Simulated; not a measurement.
Exercise with solution: hopping rate and mobility from the reorganisation energy

C5H4BN3O2, SMILES c1(nc(ncc1)C#N)B(O)O.

Geometry optimised at PBE0-D3(BJ)/def2-SVP. The values are those of a single conformer.

Four-point relaxation energies from PBE0-D3(BJ)/def2-SVP run with an electronic-structure code, gas phase: hole: ion 629 meV, neutral 762 meV; electron: ion 239 meV, neutral 248 meV. Assume, for the exercise, a transfer integral of 30 meV, an outer reorganisation energy of 50 meV, equal site energies, a hop of 5.0 Å along one direction and 298.15 K (kT = 25.69 meV).

Task: Find the Marcus rate and the mobility for each carrier.

Result: 
k = (2π/ħ) t² (4π λ kT)^(−1/2) exp(−λ/4kT), ħ = 6.582×10⁻¹³ meV s; for a chain D = k a² and μ = e D/kT.
Hole: λ = 629 + 762 + 50 = 1441 meV, barrier λ/4 = 360 meV, k = 1.0e7 s⁻¹, μ = 1.0e-6 cm²/(V s).
Electron: λ = 239 + 248 + 50 = 537 meV, barrier λ/4 = 134 meV, k = 1.1e11 s⁻¹, μ = 0.011 cm²/(V s).
The rate is non-adiabatic hopping, which holds while t is well under λ. Disorder and quantum modes are left out.
